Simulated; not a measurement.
Task: Neutral moscovium, [Rn] 5f14 6d10 7s2 7p3. Method: non-relativistic Kohn-Sham, PBE, spin-polarised, spherical densities, point nucleus; computed with a radial shooting solver on a logarithmic mesh with Libxc functionals. Every spin shell is full or empty, so the densities are truly spherical. Functionals are evaluated on that one density, not self-consistently. Rank these orbital-free kinetic functionals by their error against the exact value of the orbitals, and give that value: Thomas-Fermi, von Weizsacker, TF + vW, TF + vW/9, TF + vW/5, LC94, revAPBEK, Perdew 92, Thakkar, Pearson, PG1, DePristo-Kress, Ernzerhof.

Result: Exact: 43582.6 hartree. From best to worst, with 100 (|E| - |E exact|)/|E exact| (equal figures are ties): LC94 +0.04, revAPBEK +0.16, DePristo-Kress -0.21, Ernzerhof -0.45, Perdew 92 -0.62, TF + vW/9 -0.62, Pearson -0.74, Thakkar -0.87, TF + vW/5 +2.16, Thomas-Fermi -4.10, PG1 +10.79, TF + vW +27.22, von Weizsacker -68.68.

Time and hardware: the run behind this needed 0.54 s of wall time on one thread (processor not recorded).
